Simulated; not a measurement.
The numbers below are computed, except where a source is named.
Problem. These are the eigenvalues of the occupied orbitals of an atom or ion with whole-number occupations (eV). Code: a radial shooting solver on a logarithmic mesh with Libxc functionals. Model: Dirac Kohn-Sham, LDA (Slater exchange, Perdew-Wang correlation), spin-unpolarised, spherical densities, finite nucleus; Fermi nuclear charge, rms radius of each element as measured or else 0.836 A^(1/3) + 0.57 fm.

1s1/2: -149411.5
2s1/2: -29107.10
2p1/2: -28229.67
2p3/2: -21750.59
3s1/2: -7614.188
3p1/2: -7199.333
3p3/2: -5666.905
3d3/2: -5011.630
3d5/2: -4721.692
4s1/2: -2083.802
4p1/2: -1888.400
4p3/2: -1468.424
4d3/2: -1159.604
4d5/2: -1085.922
4f5/2: -678.5854
4f7/2: -657.8652
5s1/2: -520.1623
5p1/2: -437.9101
5p3/2: -326.3391
5d3/2: -205.7627
5d5/2: -189.3058
6s1/2: -110.2078
6p1/2: -84.5201
6p3/2: -65.5624
5f5/2: -55.2523
5f7/2: -52.6529

Which element is it, and in what charge state? The configuration may be excited. Open shells, if any, are shared by 2j + 1.

Solution. Z = 102, nobelium, charge +4: No4+ in [Rn] 5f12. The list shows which subshells hold electrons but not how many an open one holds; the 1s level, -5490.8 hartree, gives Z - s = 104.8 by -(Z - s)^2/2, which with screening and relativity narrows Z to a few neighbours, and the depths of the outer levels then fix element, charge and occupations together.

Cost: the run behind this needed 0.21 s (wall time) on one thread (processor not recorded).
